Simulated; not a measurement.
## Nudged elastic band run: ClFH$_{4}$OSi

Input file:

```yaml
crystal:
  periodic: [false, false, false]
  atoms:
    - { symbol: Si, position_ang: [0.537785, 0.073758, -0.042348] }
    - { symbol: Cl, position_ang: [0.921235, -0.02812, 1.985118] }
    - { symbol: H, position_ang: [1.807642, -0.081137, -0.758899] }
    - { symbol: H, position_ang: [-0.181547, 1.307098, -0.352282] }
    - { symbol: F, position_ang: [-0.384441, -1.193726, -0.431875] }
    - { symbol: O, position_ang: [-2.752971, 0.058521, 0.837244] }
    - { symbol: H, position_ang: [-2.555999, -0.796128, 0.487101] }
    - { symbol: H, position_ang: [-3.109903, -0.075966, 1.700341] }
basis:
  gaussian: { orbitals: def2-SVPD }
hamiltonian:
  xc: hf
neb:
  order_check: false
  images: 9
  f_tol: 0.05
  max_iterations: 60
  final_atoms:
    - { symbol: Si, position_ang: [-0.25505564, 0.01271253, -0.68976119] }
    - { symbol: Cl, position_ang: [-0.91196775, -0.22376973, 3.88505624] }
    - { symbol: H, position_ang: [1.05815274, 0.08612705, -0.04491844] }
    - { symbol: H, position_ang: [-0.54542334, 1.12852339, -1.60256169] }
    - { symbol: F, position_ang: [-0.3256056, -1.33253747, -1.57565429] }
    - { symbol: O, position_ang: [-1.37676595, -0.08041325, 0.51849597] }
    - { symbol: H, position_ang: [-2.29840972, -0.13231732, 0.32084238] }
    - { symbol: H, position_ang: [-1.06312374, -0.19402519, 2.61290102] }
  initial_path:
    images:
      - { positions_ang: [[0.537785, 0.073758, -0.042348], [0.921235, -0.02812, 1.985118], [1.807642, -0.081137, -0.758899], [-0.181547, 1.307098, -0.352282], [-0.384441, -1.193726, -0.431875], [-2.752971, 0.058521, 0.837244], [-2.555999, -0.796128, 0.487101], [-3.109903, -0.075966, 1.700341]] }
      - { positions_ang: [[0.43077769, 0.05840342, -0.03308251], [0.73487123, -0.02381647, 2.0848826], [1.72253851, -0.06677142, -0.70208354], [-0.28049222, 1.2841918, -0.3786554], [-0.45752647, -1.21414572, -0.45178899], [-2.57828808, 0.04794319, 0.79343167], [-2.52975235, -0.76099488, 0.39828815], [-2.76032731, -0.06050992, 1.71340802]] }
      - { positions_ang: [[0.32377037, 0.04304884, -0.02381702], [0.54850747, -0.01951294, 2.1846472], [1.63743503, -0.05240584, -0.64526807], [-0.37943745, 1.26128559, -0.40502881], [-0.53061194, -1.23456544, -0.47170299], [-2.40360516, 0.03736538, 0.74961934], [-2.50350569, -0.72586176, 0.30947531], [-2.41075161, -0.04505384, 1.72647504]] }
      - { positions_ang: [[0.21676306, 0.02769426, -0.01455154], [0.3621437, -0.0152094, 2.2844118], [1.55233154, -0.03804027, -0.58845261], [-0.47838267, 1.23837939, -0.43140221], [-0.60369742, -1.25498515, -0.49161698], [-2.22892225, 0.02678757, 0.70580701], [-2.47725904, -0.69072864, 0.22066246], [-2.06117592, -0.02959776, 1.73954206]] }
      - { positions_ang: [[0.10975574, 0.01233968, -0.00528605], [0.17577993, -0.01090587, 2.3841764], [1.46722806, -0.02367469, -0.53163715], [-0.5773279, 1.21547318, -0.45777562], [-0.67678289, -1.27540487, -0.51153098], [-2.05423933, 0.01620976, 0.66199469], [-2.45101239, -0.65559552, 0.13184962], [-1.71160022, -0.01414168, 1.75260908]] }
      - { positions_ang: [[0.00274843, -0.0030149, 0.00397944], [-0.01058384, -0.00660234, 2.48394101], [1.38212457, -0.00930911, -0.47482168], [-0.67627312, 1.19256698, -0.48414902], [-0.74986836, -1.29582459, -0.53144497], [-1.87955641, 0.00563195, 0.61818236], [-2.42476574, -0.6204624, 0.04303677], [-1.36202453, 0.00131441, 1.7656761]] }
      - { positions_ang: [[-0.04881239, 0.00013059, -0.13476869], [-0.19086062, -0.05003582, 2.76416405], [1.3173302, 0.00977812, -0.38884103], [-0.65010317, 1.17975826, -0.70783155], [-0.66501581, -1.30316717, -0.74028684], [-1.77899832, -0.01157709, 0.59824508], [-2.39949453, -0.52283338, 0.09859789], [-1.30224437, -0.03775351, 1.93512108]] }
      - { positions_ang: [[-0.1003732, 0.00327607, -0.27351682], [-0.3711374, -0.0934693, 3.0443871], [1.25253584, 0.02886536, -0.30286038], [-0.62393321, 1.16694955, -0.93151409], [-0.58016326, -1.31050974, -0.9491287], [-1.67844023, -0.02878613, 0.5783078], [-2.37422333, -0.42520437, 0.15415901], [-1.24246421, -0.07682143, 2.10456607]] }
      - { positions_ang: [[-0.15193401, 0.00642156, -0.41226494], [-0.55141418, -0.13690278, 3.32461015], [1.18774147, 0.04795259, -0.21687974], [-0.59776325, 1.15414083, -1.15519662], [-0.49531071, -1.31785232, -1.15797056], [-1.57788213, -0.04599517, 0.55837052], [-2.34895213, -0.32757535, 0.20972014], [-1.18268406, -0.11588935, 2.27401105]] }
      - { positions_ang: [[-0.20349483, 0.00956704, -0.55101307], [-0.73169097, -0.18033625, 3.6048332], [1.12294711, 0.06703982, -0.13089909], [-0.57159329, 1.14133211, -1.37887915], [-0.41045815, -1.3251949, -1.36681243], [-1.47732404, -0.06320421, 0.53843325], [-2.32368092, -0.22994634, 0.26528126], [-1.1229039, -0.15495727, 2.44345604]] }
      - { positions_ang: [[-0.25505564, 0.01271253, -0.68976119], [-0.91196775, -0.22376973, 3.88505624], [1.05815274, 0.08612705, -0.04491844], [-0.54542334, 1.12852339, -1.60256169], [-0.3256056, -1.33253747, -1.57565429], [-1.37676595, -0.08041325, 0.51849597], [-2.29840972, -0.13231732, 0.32084238], [-1.06312374, -0.19402519, 2.61290102]] }
```

Launched with:

```bash
$ dft run input.yaml --threads 2 --pin off --max-ram 3072MiB --backend cpu --events-out ev --progress --plain --runs-dir out
```

Output, in part (warnings, iteration lines, the closing report on the highest movable image, with atoms numbered from 0):

```
NEB end point (image 0): max|allowed force component| = 2.798e-2 eV/Å (the criterion of neb.relax_end_points is 1.000e-2)
NEB end point (image 10): max|allowed force component| = 2.012e-2 eV/Å (the criterion of neb.relax_end_points is 1.000e-2)
NEB iter   1: max|band force component| = 6.609e0 eV/Å  barrier→ = 4.1966 eV  barrier← = 4.2593 eV  Δτ_max = 0.2000 Å  (360 SCF iters)
NEB iter   2: max|band force component| = 2.860e0 eV/Å  barrier→ = 2.2154 eV  barrier← = 2.2780 eV  Δτ_max = 0.2000 Å  (314 SCF iters)
NEB iter   3: max|band force component| = 4.128e0 eV/Å  barrier→ = 1.7849 eV  barrier← = 1.8476 eV  Δτ_max = 0.1007 Å  (280 SCF iters)
NEB iter   4: max|band force component| = 7.368e-1 eV/Å  barrier→ = 1.5423 eV  barrier← = 1.6050 eV  Δτ_max = 0.1949 Å  (282 SCF iters)
NEB iter   5: max|band force component| = 1.724e0 eV/Å  barrier→ = 1.4160 eV  barrier← = 1.4786 eV  Δτ_max = 0.0993 Å  (291 SCF iters)
NEB iter   6: max|band force component| = 5.493e-1 eV/Å  barrier→ = 1.3339 eV  barrier← = 1.3966 eV  Δτ_max = 0.1976 Å  (286 SCF iters)
NEB iter   7: max|band force component| = 4.270e-1 eV/Å  barrier→ = 1.1904 eV  barrier← = 1.2530 eV  CI = image 5  Δτ_max = 0.1988 Å  (280 SCF iters)
NEB iter   8: max|band force component| = 5.675e-1 eV/Å  barrier→ = 1.0676 eV  barrier← = 1.1302 eV  CI = image 5  Δτ_max = 0.1022 Å  (283 SCF iters)
NEB iter   9: max|band force component| = 5.483e-1 eV/Å  barrier→ = 1.0283 eV  barrier← = 1.0910 eV  CI = image 5  Δτ_max = 0.0503 Å  (282 SCF iters)
NEB iter  10: max|band force component| = 3.516e-1 eV/Å  barrier→ = 1.0123 eV  barrier← = 1.0749 eV  CI = image 5  Δτ_max = 0.1020 Å  (291 SCF iters)
NEB iter  11: max|band force component| = 4.712e-1 eV/Å  barrier→ = 0.9932 eV  barrier← = 1.0558 eV  CI = image 5  Δτ_max = 0.0504 Å  (285 SCF iters)
NEB iter  12: max|band force component| = 4.066e-1 eV/Å  barrier→ = 0.9891 eV  barrier← = 1.0517 eV  CI = image 5  Δτ_max = 0.0504 Å  (294 SCF iters)
NEB iter  13: max|band force component| = 2.409e-1 eV/Å  barrier→ = 0.9855 eV  barrier← = 1.0481 eV  CI = image 5  Δτ_max = 0.0496 Å  (292 SCF iters)
NEB iter  14: max|band force component| = 1.513e-1 eV/Å  barrier→ = 0.9840 eV  barrier← = 1.0466 eV  CI = image 5  Δτ_max = 0.0504 Å  (292 SCF iters)
NEB iter  15: max|band force component| = 1.275e-1 eV/Å  barrier→ = 0.9829 eV  barrier← = 1.0455 eV  CI = image 5  Δτ_max = 0.0500 Å  (289 SCF iters)
NEB iter  16: max|band force component| = 1.598e-1 eV/Å  barrier→ = 0.9825 eV  barrier← = 1.0451 eV  CI = image 5  Δτ_max = 0.0250 Å  (290 SCF iters)
NEB iter  17: max|band force component| = 8.103e-2 eV/Å  barrier→ = 0.9820 eV  barrier← = 1.0446 eV  CI = image 5  Δτ_max = 0.0251 Å  (287 SCF iters)
NEB iter  18: max|band force component| = 6.238e-2 eV/Å  barrier→ = 0.9816 eV  barrier← = 1.0442 eV  CI = image 5  Δτ_max = 0.0250 Å  (276 SCF iters)
NEB iter  19: max|band force component| = 4.090e-2 eV/Å  barrier→ = 0.9814 eV  barrier← = 1.0441 eV  CI = image 5  Δτ_max = 0.0000 Å  (587 SCF iters)
Total energy: -25164.67917984 eV, -924.7849026269 hartree
Atom 0 at    -0.254175    -0.000780    -0.251616 Å, force     0.004857     0.000874    -0.003188 eV/Å
Atom 1 at    -0.036537     0.856665     2.509645 Å, force    -0.000094     0.001803    -0.000524 eV/Å
Atom 2 at     0.897191    -0.789540     0.150822 Å, force     0.002919    -0.003724    -0.000627 eV/Å
Atom 3 at    -0.186935     1.425479    -0.512920 Å, force    -0.001396    -0.003011    -0.001488 eV/Å
Atom 4 at    -0.849663    -0.720651    -1.576419 Å, force     0.002374     0.006722     0.006113 eV/Å
Atom 5 at    -1.677919    -0.345716     0.752354 Å, force    -0.014682     0.006589    -0.022705 eV/Å
Atom 6 at    -2.200963    -1.133909     0.664014 Å, force     0.002256    -0.003940     0.011475 eV/Å
Atom 7 at    -1.409198    -0.027248     1.688520 Å, force     0.003767    -0.005313     0.010943 eV/Å
Dipole moment:    -0.550407    -0.632062    -0.708681 e Å
```

It converged. The profile has 2 maxima (images 3, 5) with wells between them (image 4): this band takes more than one step, which may be the mechanism or a detour left from its start path. A vibrational analysis at the climbing image gives one clearly imaginary mode, 167i cm⁻¹: a first-order saddle point. The orbitals stay closed-shell, which can raise the energy where a bond breaks towards radicals; this wasn't checked here.

Final band (atoms are numbered from 1 in the order of the input):

```csv
image,path coordinate (Å),energy (eV),Si1–Cl2 (Å),O6–H8 (Å),Si1–O6 (Å)
0,0.00,0.00,2.07,0.94,3.41
1,0.82,0.02,2.07,0.94,3.20
2,1.64,0.37,2.10,0.94,2.62
3,2.46,0.76,2.20,0.95,2.03
4,3.28,0.74,2.32,0.95,1.87
5,4.10,0.98,2.90,1.02,1.78
6,4.96,0.12,3.39,1.83,1.66
7,5.82,-0.02,4.13,2.13,1.65
8,6.68,-0.04,4.36,2.14,1.65
9,7.54,-0.06,4.55,2.13,1.65
10,8.40,-0.06,4.63,2.12,1.65
```

Run time: 5.5 min on 2 threads of Arm Neoverse V1, on a shared host, peak memory 0.27 GiB.
